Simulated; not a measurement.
Question: These are the eigenvalues of the occupied orbitals of an atom or ion with whole-number occupations (eV). Calculated with a radial shooting solver on a logarithmic mesh with Libxc functionals: Dirac Kohn-Sham, LDA (Slater exchange, Perdew-Wang correlation), spin-unpolarised, spherical densities, finite nucleus; Fermi nuclear charge, rms radius of each element as measured or else 0.836 A^(1/3) + 0.57 fm.

1s1/2: -169146.1
2s1/2: -33629.73
2p1/2: -32699.26
2p3/2: -24317.85
3s1/2: -8899.404
3p1/2: -8450.254
3p3/2: -6445.423
3d3/2: -5737.246
3d5/2: -5375.036
4s1/2: -2480.950
4p1/2: -2264.964
4p3/2: -1704.319
4d3/2: -1365.153
4d5/2: -1270.327
4f5/2: -823.5465
4f7/2: -796.2029
5s1/2: -622.5329
5p1/2: -528.6623
5p3/2: -373.6393
5d3/2: -236.4561
5d5/2: -214.0145
6s1/2: -115.8415
6p1/2: -84.7924
6p3/2: -56.8826
5f5/2: -56.8553
5f7/2: -52.7573
6d3/2: -23.4122
7p1/2: -16.8660

Which element is it, and in what charge state? The configuration may be excited. Open shells, if any, fill j = l - 1/2 first.

Answer: Z = 107, bohrium, charge +2: Bh2+ in [Rn] 5f14 6d4 7p1. The list shows which subshells hold electrons but not how many an open one holds; the 1s level, -6216 hartree, gives Z - s = 111.5 by -(Z - s)^2/2, which with screening and relativity narrows Z to a few neighbours, and the depths of the outer levels then fix element, charge and occupations together.

The run behind this took 0.23 s of wall time on one thread (processor not recorded).
